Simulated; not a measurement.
The gradient vanishes at this geometry of ZrCl4 (point group Td).

```xyz
5

Zr     0.0000     0.0001     0.0000
Cl     1.8543    -0.5748    -1.2657
Cl     0.6659     0.5005     2.1627
Cl    -1.0324     1.8507    -0.9383
Cl    -1.4878    -1.7765     0.0414
```
Charge 0, spin multiplicity 1.

Q: Minimum or saddle, according to PBE0/def2-TZVP with def2 ECPs, unrestricted as run?

A: Minimum. Vibrational wavenumbers (cm⁻¹): 97, 97, 106, 106, 106, 381, 430, 430, 430. No other multiplicity that converged ends lower. At this point <S²> = 0.00. Spin–orbit coupling is left out, which matters for heavy atoms.
